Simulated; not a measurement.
Results of a calculation; reference values are marked as such.
Co4+, 23 electrons, occupied as [Ar] 3d5.

Level of theory: non-relativistic Kohn-Sham, AM05, spin-polarised, spherical densities, point nucleus; open shells are filled with parallel spins first (a radial shooting solver on a logarithmic mesh with Libxc functionals).

Energy parts (hartree):
part                       energy
total                 -1376.21933
kinetic                1374.87069
electron-nucleus      -3230.37755
Hartree                 534.46790
exchange-correlation    -55.18037

Orbitals (lengths in bohr, moments of r in powers of bohr; r(max) is where P^2 peaks; r(90%) holds 90 % of the orbital's charge):
| orbital | occ. | eigenvalue (hartree) | r(max) | <r> | r(90%) |
|---|---|---|---|---|---|
| 1s up | 1 | -277.9262 | 0.03755 | 0.05698 | 0.101 |
| 1s down | 1 | -277.9255 | 0.03755 | 0.05698 | 0.101 |
| 2s up | 1 | -34.74168 | 0.2165 | 0.2594 | 0.401 |
| 2s down | 1 | -34.61468 | 0.2163 | 0.2587 | 0.400 |
| 2p up | 3 | -30.47812 | 0.1734 | 0.2268 | 0.371 |
| 2p down | 3 | -30.38348 | 0.1732 | 0.2261 | 0.370 |
| 3s up | 1 | -5.94847 | 0.6721 | 0.7684 | 1.14 |
| 3s down | 1 | -5.71108 | 0.6741 | 0.7730 | 1.15 |
| 3p up | 3 | -4.66230 | 0.6739 | 0.7931 | 1.21 |
| 3p down | 3 | -4.42684 | 0.6769 | 0.8004 | 1.22 |
| 3d up | 5 | -2.52205 | 0.6332 | 0.8644 | 1.42 |
| 3d down | 0 | -2.28858 | 0.6440 | 0.8927 | 1.48 |

The highest occupied level is 3d up at -68.629 eV. The electron density at the nucleus is 1.333e+04 e/bohr^3. For comparison, the ionisation energy in NIST's Atomic Spectra Database is 79.5 eV (semi-empirical). In exact Kohn-Sham theory the highest level is minus the ionisation energy, but local and semilocal functionals leave it too shallow, through self-interaction and a potential that decays too fast; potentials with the right tail come closer. Spin moment in Bohr magnetons: 5. Summed over all electrons, <r^2> = 10.98 bohr^2, which gives a Langevin (diamagnetic) susceptibility term of -8.7 x 10^-6 cm^3/mol. The density falls to 0.001 e/bohr^3 at r = 2.45 bohr. The spin density at the nucleus is -1.376 e/bohr^3 (1s -0.092, 2s -3.018, 3s 1.734), a Fermi contact field of -72.1 T. Virial ratio -V/T = 2.00098.

The calculation behind this needed 0.09 s of wall time on one thread (processor not recorded).
